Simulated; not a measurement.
CH7OSbSi, SMILES `C[SiH](O)[SbH2]`, relaxed with RKS PBE0-D4/def2-TZVP from a PBE-D4/def2-SVP geometry. The force threshold is 0.005 eV/Å; the program also tests the step.

Charge 0, multiplicity 1. Sb takes the def2 core potential.

Start:

```xyz
11

C     1.157   -0.775   -0.027
Si   -0.045    0.632   -0.399
O     0.299    2.023    0.501
Sb   -2.503    0.090    0.242
H     0.885   -1.674   -0.618
H     2.199   -0.497   -0.292
H     1.130   -1.047    1.048
H     0.011    0.924   -1.885
H     1.175    2.414    0.333
H    -1.947   -0.669    1.701
H    -2.362   -1.421   -0.605
```

```csv
step,energy (eV),largest force (eV/Å),largest move (Å)
1,-17609.9765,0.907,0.000
2,-17610.0160,0.507,0.053
3,-17610.0313,0.233,0.039
4,-17610.0339,0.089,0.035
5,-17610.0352,0.125,0.035
6,-17610.0359,0.027,0.014
7,-17610.0361,0.010,0.006
8,-17610.0362,0.005,0.020
9,-17610.0363,0.022,0.044
10 (rejected),-17610.0363,0.025,0.021
11 (rejected),-17610.0362,0.042,0.011
12,-17610.0364,0.002,0.005
13,-17610.0364,0.003,0.009
```

End:

```xyz
11

C     1.160   -0.760   -0.009
Si   -0.042    0.617   -0.382
O     0.318    1.996    0.461
Sb   -2.470    0.093    0.281
H     0.886   -1.659   -0.568
H     2.179   -0.482   -0.296
H     1.154   -1.005    1.056
H    -0.008    0.888   -1.852
H     1.171    2.405    0.301
H    -1.940   -0.757    1.667
H    -2.408   -1.335   -0.660
```

It took 49 s on 4 threads of an Arm Neoverse V1 on a shared host, with 0.51 GiB of host memory at the peak.
